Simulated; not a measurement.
All-electron atom: As II in [Ar] 3d10 4s1.75 4p2 5p0.25 (fractional occupations, a model configuration). All-electron calculation, scalar-relativistic Kohn-Sham, PBEsol, spin-polarised, spherical densities, finite nucleus; open shells are filled with parallel spins first; Fermi nuclear charge, rms radius 4.0968 fm. Program: a radial shooting solver on a logarithmic mesh with Libxc functionals.

Unscreened Slater integrals over Kohn-Sham orbitals (hartree). They are taken over the spin-up orbitals. Empty in this configuration: 5s.

\begin{tabular}{lr}
integral & value \\ \hline
F0(5p,5p) & 0.13712 \\
F2(5p,5p) & 0.074142 \\
F0(5p,4p) & 0.17526 \\
F2(5p,4p) & 0.039534 \\
G0(5p,4p) & 0.0093657 \\
G2(5p,4p) & 0.011981 \\
F0(5p,4s) & 0.17849 \\
G1(5p,4s) & 0.015348 \\
F0(5p,3d) & 0.18805 \\
F2(5p,3d) & 0.012997 \\
G1(5p,3d) & 0.0040955 \\
G3(5p,3d) & 0.0037820 \\
F0(5p,5s) & 0.15169 \\
G1(5p,5s) & 0.090069 \\
F0(4p,4p) & 0.40340 \\
F2(4p,4p) & 0.21208 \\
F0(4p,4s) & 0.43831 \\
G1(4p,4s) & 0.28898 \\
F0(4p,3d) & 0.52421 \\
F2(4p,3d) & 0.10521 \\
G1(4p,3d) & 0.037968 \\
G3(4p,3d) & 0.033478 \\
F0(4p,5s) & 0.21885 \\
G1(4p,5s) & 0.021298 \\
F0(4s,4s) & 0.48593 \\
F0(4s,3d) & 0.61835 \\
G2(4s,3d) & 0.057646 \\
F0(4s,5s) & 0.22392 \\
G0(4s,5s) & 0.011904 \\
F0(3d,3d) & 1.3602 \\
F2(3d,3d) & 0.63898 \\
F4(3d,3d) & 0.39948 \\
F0(3d,5s) & 0.23998 \\
G2(3d,5s) & 0.0066654 \\
F0(5s,5s) & 0.17539 \\
\end{tabular}

Derived for the open shells (J is the average intra-shell exchange parameter used in DFT+U). 4p: J = F2/5 = 0.04242 hartree; in LS coupling 1D lies 6 F2/25 = 0.05090 hartree above 3P. 5p: J = F2/5 = 0.01483 hartree.

Run time: the calculation behind this took 0.28 s of wall time on one thread of Arm Neoverse N1. The host was shared, so the time is rough.
